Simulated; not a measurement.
Values are calculated unless marked as measured or tabulated.
All-electron atom: the manganese ion Mn2+ in [Ar] 3d4 4f1 (not the ground configuration). Code: a radial shooting solver on a logarithmic mesh with Libxc functionals. Model: scalar-relativistic Kohn-Sham, exchange-only PBE, spin-unpolarised, spherical densities, point nucleus.

X-ray form factor f0, the Fourier transform of the density (f0(0) = 23):

sin(theta)/lambda (1/angstrom),f0 (electrons)
0.05,22.227
0.1,21.045
0.15,19.939
0.2,18.653
0.25,17.216
0.3,15.750
0.4,13.044
0.5,10.872
0.6,9.277
0.8,7.381
1,6.357
1.25,5.394
1.5,4.486
2,2.964

Timing: the run behind this took 0.12 s on one thread of Arm Neoverse N1. The host was shared, so the time is rough.
